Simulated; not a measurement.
Reactions of H$_{8}$N$_{2}$OSi$_{2}$ (`N[SiH2]O[SiH2]N`).

Calculated with an electronic-structure code (gas phase, PBE0-D4/def2-TZVP geometries, no zero-point term in ΔE). CCSD(T)/CBS is the MP2 limit (def2-TZVPP, def2-QZVPP) plus CCSD(T) − MP2 in def2-TZVPP, frozen cores. This one scheme is used for every species, atoms too. Functionals use def2-TZVPP. Open shells (•) are unrestricted, without spin–orbit coupling. Spin–orbit coupling would lower the free atoms: a little for O, Si. Elements past krypton have def2 core potentials. Bonds to Ge, Sn, Te are less sure, by a few kJ/mol each and by 10 to 20 or more in all where they break to atoms, as the def2 sets lack core-valence functions. Scalar relativity is left out up to krypton. One conformer a species, not always the lowest.

```
                                                                                       reaction  r2SCAN-D4 (eV)  ωB97M-V (eV)  CCSD(T)/CBS(def2) (eV)
              `N[SiH2]O[SiH2]N` + `F[SiH](Cl)C[SiH3]` → `N[SiH2]O[SiH](N)F` + `[SiH3]C[SiH2]Cl`           -0.22         -0.22                   -0.23
                 `N[SiH2]O[SiH2]N` + `C=N[CH](F)[GeH3]` → `C=NC(F)[SiH2]N` + `N[SiH2][O][GeH3]`            0.56          0.59                    0.63
                                                   `N[SiH2]O[SiH2]N` → 8 H• + 2 N• + O• + 2 Si•           47.25         47.75                   47.70
                                                         `N[SiH2]O[SiH2]N` → `N[SiH](N)O[SiH3]`           -0.10         -0.09                   -0.09
                                  `N[SiH2]O[SiH2]N` + `OC[TeH]` → `N[SiH2][TeH]` + `N[SiH2]OCO`            0.73          0.73                    0.80
                                              `N[SiH2]O[SiH2]N` + CH₄ → `C[SiH2]O[SiH2]N` + NH₃            0.66          0.66                    0.66
                                                `N[SiH2]O[SiH2]N` + H₂ → `N[SiH2]O[SiH3]` + NH₃            0.51          0.49                    0.48
                                        `N[SiH2]O[SiH2]N` + SiH₄ → `N[SiH2]O[SiH2][SiH3]` + NH₃            0.65          0.75                    0.70
`N[SiH2]O[SiH2]N` + `[CH3][SnH]([SiH3])[Cl]` → `N[SiH2]O[SiH2][SiH3]` + `[CH3][SnH]([NH2])[Cl]`            1.00          1.04                    1.00
             `N[SiH2]O[SiH2]N` + `C[O][GeH]([OH])[OH]` → `N[SiH2]O[SiH](N)O` + `C[O][GeH2][OH]`           -0.73         -0.73                   -0.69
```

Largest T1 diagnostic: 0.013, for `C=NC(F)[SiH2]N`.

Wall-clock times of runs on species here (2 to 14 atoms): PBE0-D4/def2-TZVPP single point (23 runs), 0.05 to 9.5 s each on 2 to 4 threads, plus one NVIDIA H100 GPU for 5 of the runs; wB97M-V/def2-TZVPP single point (23 runs), 0.15 to 44 s each on 2 to 4 threads, plus one NVIDIA H100 GPU for 5 of the runs; MP2/def2-QZVPP single point (19 runs), 3.1 to 43 s each on 2 to 4 threads, plus one NVIDIA H100 GPU for 6 of the runs; PBE0-D4/def2-TZVP vibrational analysis (12 runs), 0.15 s to 3.5 min each on 2 to 4 threads. They ran on various AMD EPYC, Arm Neoverse and Intel Xeon processors (where recorded). Some hosts and some GPUs were shared, so the times are rough. The program was a development build.
